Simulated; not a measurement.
An input meant for Ti(OH)2Cl2 (TiCl2O2H2) (charge 0, singlet; atoms displaced at random, 0.08 Å in each coordinate; with a point charge).

```yaml
crystal:
  periodic: [false, false, false]
  atoms:
    - {symbol: Ti, position_ang: [-0.243180, -0.056217, -0.277456]}
    - {symbol: O, position_ang: [-0.228256, -0.010185, 1.367725]}
    - {symbol: H, position_ang: [-0.481603, -0.298831, 2.280922]}
    - {symbol: O, position_ang: [1.216646, -0.098127, -1.040608]}
    - {symbol: H, position_ang: [2.150559, 0.024261, -0.689852]}
    - {symbol: Cl, position_ang: [-1.407173, 1.836995, -0.811237]}
    - {symbol: Cl, position_ang: [-1.329928, -1.580921, -0.909196]}
basis:
  gaussian: {orbitals: def2-mTZVPP, point_charges: [{charge: 1.00, position_ang: [5.990, -0.124, 0.385]}]}
magnetization: {spin_polarized: true, initial_magnetization: 6}
hamiltonian: {xc: {name: revPBE}}
```

```sh
$ dft run in.yaml --threads 4 --pin off --events-out ev --progress --plain --max-ram 3916MiB
```

Output, abridged:

```
Functional definition: revPBE
1284 factors; their error is unknown
mean field evaluation 1: about -52212.9854 eV, gradient 1.2e2 eV
mean field evaluation 2: about -51421.5269 eV, gradient 3.3e2 eV
mean field evaluation 4: about -52134.8789 eV, gradient 1.7e2 eV
mean field evaluation 8: about -52267.0108 eV, gradient 1.8e0 eV
mean field evaluation 16: about -52267.7810 eV, gradient 6.5e-5 eV
mean field evaluation 32: about -52265.9420 eV, gradient 1.4e1 eV
mean field evaluation 64: about -52267.6873 eV, gradient 7.1e-1 eV
mean field evaluation 96: about -52266.8733 eV, gradient 4.6e0 eV
mean field -52267.78098067 eV, -1920.8055226651 hartree, gradient 9.8e-7 eV, S^2 12.005391; 10 other end points of the search recorded, 0 dependent functions left out
reference -52267.78105984 eV, -1920.8055255748 hartree; 40, 34 occupied and 105, 111 virtual orbitals, 1284 factors
Total energy: -52267.78105984 eV, -1920.8055255748 hartree
```

Something in this input is off. What?

The spin is set far too high (6 unpaired electrons typed, 0 in the singlet as meant). Self-consistency was reached. The result belongs to that input, not to the species as meant.

The run behind this (7 atoms in its input) needed 15 s (wall time) on 4 threads of Arm Neoverse V2. The host was shared, and the program was a development build.
